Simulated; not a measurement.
Species: C8H12O, SMILES `O=C[C@@H]1C[C@H]2CC[C@@H]1C2` (O–C–C–C torsion 122°) (charge 0, multiplicity 1).

Task: Give a relaxed geometry from CAM-B3LYP-D3(BJ)/def2-SVP.

Result: One answer among several that fit: the end point of this relaxation, one of several conformers (outside a Z-matrix the atoms follow the SMILES, hydrogens last).
Z-matrix (Å, degrees):
```
C
H 1 1.0965
C 1 1.5363 2 116.20
H 3 1.0996 1 113.15 2 60.19
H 3 1.1005 4 108.73 1 126.42
C 3 1.5355 4 113.83 5 127.25
H 6 1.0987 3 116.41 4 -62.34
C 1 1.5366 2 112.93 3 116.72
H 8 1.1040 1 111.83 2 81.27
C 8 1.5069 9 105.92 1 124.48
O 10 1.2009 8 125.33 9 -118.10
H 10 1.1225 11 120.40 8 179.54
C 1 1.5373 2 115.10 8 124.77
H 13 1.0996 1 110.45 2 43.10
H 13 1.1001 14 107.06 1 122.36
C 6 1.5377 7 113.42 3 -117.34
H 16 1.0989 6 112.47 7 -76.75
H 16 1.1021 17 107.15 6 -121.92
C 6 1.5394 7 113.95 16 -124.73
H 19 1.0998 6 110.63 7 -41.74
H 19 1.1001 20 107.04 6 -122.17
```
